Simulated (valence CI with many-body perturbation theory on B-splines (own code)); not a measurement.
## E1 line list for Cf⁸³⁺

Method: valence CI with perturbative core correlation (CI+MBPT): five valence electrons over a frozen Dirac-Fock core [Ne], a basis of 11 s, 11 p, 10 d, 8 f, 5 g, 2 h functions for each j, with the one-electron correlation potential Σ1, the two-electron term Σ2, the three-electron term Σ3, Breit, model QED; selected CI, second order for the rest, scaled by the run's own slope (own B-spline code, finite nucleus).

The last digits are not significant, and no measured levels were compared; by estimate large intervals hold to a few tenths of a per cent, small ones and those within an open d or f shell to about a per cent. Among the levels kept, up to 3400 cm⁻¹ of a level comes from second order outside the variational space, and about a tenth of that is noise between levels of different J, which matters for small intervals.

Lines 1 to 50 of 596 in falling wavelength, among levels below 293.74 Ry, chosen from the strongest by gf and those to the six lowest levels. Wavelengths and rates use the calculated energies. Electric multipoles are in the length gauge, E1 and E2 with the static RPA response of the core. Weak lines are less certain than strong ones. Lines between different terms over intervals too small for the method are left out, as are lines whose strength nearly cancels. The highest levels of a list are the least certain.

Levels are named by their leading jj configuration (3d3/2^4 stands for four electrons in 3d with j = 3/2), which in mixed levels can hold well under half, so a name can repeat and another be missing. Letters in brackets count levels of one name in rising energy.

```
λ vac (Å)                               Upper                               Lower   A (s⁻¹)  S (a.u.)
    59.54      (3s 3p1/2 3p3/2 3d3/2^2) J=9/2          (3s^2 3p3/2 3d3/2^2) J=7/2  1.31e+10  1.37e-02
    53.80      (3s 3p1/2^2 3d3/2 3d5/2) J=9/2  (3s^2 3p1/2 3d3/2 3d5/2) J=7/2 [b]  2.41e+10  1.85e-02
    52.71      (3s 3p1/2^2 3p3/2 3d3/2) J=7/2  (3s^2 3p1/2 3p3/2 3d3/2) J=5/2 [b]  1.92e+10  1.11e-02
    50.63      (3s 3p1/2 3p3/2^2 3d3/2) J=9/2          (3s^2 3p3/2^2 3d3/2) J=7/2  2.83e+10  1.81e-02
    49.11       (3p1/2^2 3p3/2^2 3d3/2) J=7/2  (3s 3p1/2 3p3/2^2 3d3/2) J=5/2 [e]  1.88e+10  8.79e-03
    49.01  (3s 3p1/2 3p3/2 3d3/2^2) J=7/2 [b]          (3s^2 3p3/2 3d3/2^2) J=7/2  2.95e+10  1.37e-02
    47.12      (3s 3p1/2^2 3p3/2 3d5/2) J=9/2      (3s^2 3p1/2 3p3/2 3d5/2) J=9/2  2.63e+10  1.36e-02
    46.65          (3s 3p1/2^2 3p3/2^2) J=5/2          (3s^2 3p1/2 3p3/2^2) J=5/2  2.25e+10  6.77e-03
    46.29     (3s 3p1/2 3p3/2^2 3d5/2) J=11/2          (3s^2 3p3/2^2 3d5/2) J=9/2  4.67e+10  2.74e-02
    46.16  (3s 3p1/2^2 3p3/2 3d5/2) J=7/2 [a]  (3s^2 3p1/2 3p3/2 3d5/2) J=5/2 [b]  2.62e+10  1.02e-02
    45.62  (3s 3p1/2 3p3/2^2 3d5/2) J=9/2 [b]          (3s^2 3p3/2^2 3d5/2) J=7/2  4.64e+10  2.17e-02
    45.27  (3s 3p1/2 3p3/2^2 3d5/2) J=7/2 [e]      (3s^2 3p3/2^2 3d5/2) J=5/2 [b]  5.02e+10  1.84e-02
    45.23  (3s^2 3p1/2 3p3/2 3d3/2) J=3/2 [a]          (3s^2 3p1/2 3p3/2^2) J=1/2  2.40e+08  4.38e-05
    45.15          (3s 3p1/2^2 3d5/2^2) J=9/2          (3s^2 3p1/2 3d5/2^2) J=9/2  3.99e+10  1.81e-02
    44.80            (3s 3p1/2 3p3/2^3) J=5/2                (3s^2 3p3/2^3) J=3/2  4.37e+10  1.16e-02
    44.33       (3p1/2^2 3p3/2^2 3d3/2) J=7/2  (3s 3p1/2 3p3/2^2 3d3/2) J=7/2 [c]  3.77e+10  1.30e-02
    44.30          (3s 3p1/2^2 3d5/2^2) J=9/2          (3s^2 3p1/2 3d5/2^2) J=7/2  7.57e+10  3.25e-02
    44.25      (3s 3p1/2^2 3p3/2 3d5/2) J=9/2  (3s^2 3p1/2 3p3/2 3d5/2) J=7/2 [a]  5.79e+10  2.48e-02
    44.13          (3s 3p1/2^2 3p3/2^2) J=5/2          (3s^2 3p1/2 3p3/2^2) J=3/2  3.97e+10  1.01e-02
    44.09      (3s 3p1/2^2 3p3/2 3d5/2) J=5/2  (3s^2 3p1/2 3p3/2 3d5/2) J=5/2 [a]  3.78e+10  9.59e-03
    43.92  (3s 3p1/2^2 3p3/2 3d3/2) J=5/2 [a]  (3s^2 3p1/2 3p3/2 3d3/2) J=5/2 [a]  3.67e+10  9.19e-03
    43.92          (3s 3p1/2^2 3d5/2^2) J=5/2          (3s^2 3p1/2 3d5/2^2) J=5/2  5.38e+10  1.35e-02
    43.89      (3s 3p1/2^2 3p3/2 3d3/2) J=7/2      (3s^2 3p1/2 3p3/2 3d3/2) J=7/2  3.80e+10  1.27e-02
    43.55          (3s 3p1/2^2 3p3/2^2) J=1/2          (3s^2 3p1/2 3p3/2^2) J=1/2  5.58e+10  4.55e-03
    43.46          (3s 3p1/2^2 3d5/2^2) J=5/2          (3s^2 3p1/2 3d5/2^2) J=3/2  6.49e+10  1.58e-02
    43.46  (3s 3p1/2^2 3d3/2 3d5/2) J=7/2 [a]  (3s^2 3p1/2 3d3/2 3d5/2) J=7/2 [a]  5.00e+10  1.62e-02
    43.41  (3s 3p1/2 3p3/2^2 3d3/2) J=5/2 [c]          (3s^2 3p3/2^2 3d3/2) J=5/2  3.26e+10  7.89e-03
    43.33      (3s 3p1/2^2 3p3/2 3d5/2) J=5/2  (3s^2 3p1/2 3p3/2 3d5/2) J=3/2 [a]  5.39e+10  1.30e-02
    43.05       (3p1/2^2 3p3/2^2 3d3/2) J=5/2  (3s 3p1/2 3p3/2^2 3d3/2) J=5/2 [c]  3.50e+10  8.28e-03
    42.92  (3s 3p1/2^2 3d3/2 3d5/2) J=7/2 [a]  (3s^2 3p1/2 3d3/2 3d5/2) J=5/2 [a]  4.62e+10  1.44e-02
    42.71          (3s 3p1/2^2 3d5/2^2) J=1/2          (3s^2 3p1/2 3d5/2^2) J=1/2  1.23e+11  9.46e-03
    42.50  (3s 3p1/2 3p3/2^2 3d5/2) J=7/2 [d]      (3s^2 3p3/2^2 3d5/2) J=5/2 [a]  3.71e+10  1.13e-02
    42.49      (3s 3p1/2^2 3d3/2 3d5/2) J=9/2      (3s^2 3p1/2 3d3/2 3d5/2) J=9/2  5.00e+10  1.90e-02
    42.49  (3s 3p1/2 3p3/2^2 3d3/2) J=7/2 [c]          (3s^2 3p3/2^2 3d3/2) J=7/2  5.41e+10  1.64e-02
    42.39  (3s 3p1/2^2 3p3/2 3d5/2) J=3/2 [b]  (3s^2 3p1/2 3p3/2 3d5/2) J=3/2 [b]  6.00e+10  9.03e-03
    42.15  (3s^2 3p1/2 3p3/2 3d3/2) J=1/2 [a]          (3s^2 3p1/2 3p3/2^2) J=1/2  3.33e+10  2.46e-03
    41.78  (3s^2 3p1/2 3p3/2 3d3/2) J=3/2 [b]          (3s^2 3p1/2 3p3/2^2) J=1/2  6.57e+09  9.46e-04
    41.76  (3s^2 3p1/2 3p3/2 3d3/2) J=3/2 [a]          (3s^2 3p1/2 3p3/2^2) J=5/2  4.01e+10  5.77e-03
    41.73  (3s 3p1/2^2 3p3/2 3d5/2) J=3/2 [a]  (3s^2 3p1/2 3p3/2 3d5/2) J=5/2 [a]  6.83e+10  9.79e-03
    41.48  (3s 3p1/2 3p3/2^2 3d5/2) J=5/2 [e]      (3s^2 3p3/2^2 3d5/2) J=5/2 [a]  3.84e+10  8.11e-03
    41.46          (3s 3p1/2^2 3d3/2^2) J=3/2          (3s^2 3p1/2 3d3/2^2) J=5/2  9.64e+10  1.36e-02
    41.31          (3s 3p1/2^2 3d5/2^2) J=3/2          (3s^2 3p1/2 3d5/2^2) J=5/2  9.88e+10  1.38e-02
    41.20  (3s 3p1/2 3p3/2^2 3d5/2) J=5/2 [f]      (3s^2 3p3/2^2 3d5/2) J=5/2 [b]  4.64e+10  9.62e-03
    41.04  (3s 3p1/2 3p3/2^2 3d5/2) J=7/2 [b]          (3s^2 3p3/2^2 3d5/2) J=7/2  4.26e+10  1.16e-02
    40.75  (3s 3p1/2^2 3d3/2 3d5/2) J=7/2 [b]      (3s^2 3p1/2 3d3/2 3d5/2) J=9/2  8.96e+10  2.39e-02
    40.69        (3s 3p1/2 3p3/2^3) J=3/2 [b]                (3s^2 3p3/2^3) J=3/2  5.61e+10  7.46e-03
    40.64          (3s 3p1/2^2 3d5/2^2) J=7/2          (3s^2 3p1/2 3d5/2^2) J=9/2  9.61e+10  2.55e-02
    40.49      (3s 3p1/2 3p3/2 3d3/2^2) J=9/2  (3s 3p1/2 3p3/2^2 3d3/2) J=7/2 [b]  2.42e+10  7.93e-03
    40.08          (3s^2 3p1/2 3d3/2^2) J=5/2      (3s^2 3p1/2 3p3/2 3d3/2) J=7/2  8.12e+10  1.55e-02
    40.01  (3s^2 3p1/2 3d3/2 3d5/2) J=5/2 [b]  (3s^2 3p1/2 3p3/2 3d5/2) J=7/2 [b]  6.08e+10  1.15e-02
```

The run behind this took 2.7 min of wall time on one thread of Arm Neoverse V1. The host was shared with other jobs, which can slow a run.
